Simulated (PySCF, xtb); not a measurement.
C₂H₉FSi₂, SMILES C[SiH2][Si@H](C)F. One conformer was computed; it need not be the lowest.

Harmonic wavenumbers (cm⁻¹) from GFN2-xTB (xtb) at its own minimum, in rising order: 18, 96, 111, 132, 159, 172, 214, 396, 443, 559, 611, 648, 674, 731, 748, 777, 802, 816, 820, 827, 845, 1374, 1376, 1486, 1486, 1492, 1496, 2169, 2190, 2223, 3027, 3031, 3031, 3034, 3042, 3045.

Q: What does PySCF 2.14.0 with PBE0-D3(BJ)/def2-SVP give at its own minimum? (Estimate from the structure and the level; the computed values follow.)

A: 40, 90, 138, 162, 184, 207, 244, 417, 445, 576, 659, 672, 700, 719, 760, 824, 850, 883, 908, 910, 935, 1261, 1263, 1421, 1428, 1433, 1435, 2207, 2209, 2218, 3055, 3060, 3159, 3166, 3168, 3169. Paired by order, the mean absolute difference is 52 cm⁻¹ and the zero-point energies are 63.0 and 64.3 kcal/mol.
